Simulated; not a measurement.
Reactions of C3H10BN (`BN(C)CC`).

Computed with an electronic-structure code on PBE0-D4/def2-TZVP structures; ΔE is electronic, products minus reactants. CCSD(T)/CBS is the MP2 limit (def2-TZVPP, def2-QZVPP) plus CCSD(T) − MP2 in def2-TZVPP, frozen cores. This one scheme is used for every species. Functionals use def2-TZVPP. B3LYP here is the variant with VWN-RPA as its local correlation; programs differ in this. For Br outer-core shells are correlated without core-valence functions, which leaves a few kJ/mol of doubt a bond. Scalar relativity is left out up to krypton. One conformer a species, not always the lowest.

| reaction | B3LYP-D4 (kJ/mol) |
| --- | --- |
| `BN(C)CC` + `O[Si](Cl)(Cl)Cl` → `CO[Si](Cl)(Cl)Cl` + `BNCC` | 14 |
| `BN(C)CC` + `BC[SiH2]Cl` → `CCN(C)BCl` + `BC[SiH3]` | 3 |
| `BN(C)CC` + H₂ → `BN(C)C` + CH₄ | -72 |
| `BN(C)CC` + `CB(C)S` → `CSB(C)C` + `BN(C)C` | 6 |
| `BN(C)CC` + `[SiH3]Cl` → `B[SiH2]Cl` + ethylmethylamine | 179 |
| `BN(C)CC` + `CCCBr` → `BCCBr` + `CCN(C)C` | 177 |

(1) Give the CCSD(T)/CBS values in the same order. (Best estimate.)

Largest T1 diagnostic: 0.012, for `BN(C)C`.

Answers

(1) Computed: 23, 6, -66, 10, 179, 178 kJ/mol.

Wall-clock times of runs on species here: PBE0-D4/def2-TZVP vibrational analysis (15 runs), 0.15 s to 17 min each. They ran on 2 to 4 threads of various Arm Neoverse and Intel Xeon processors (where recorded), plus one NVIDIA H100 GPU for one of the runs. Some shared hosts and GPUs; development build.
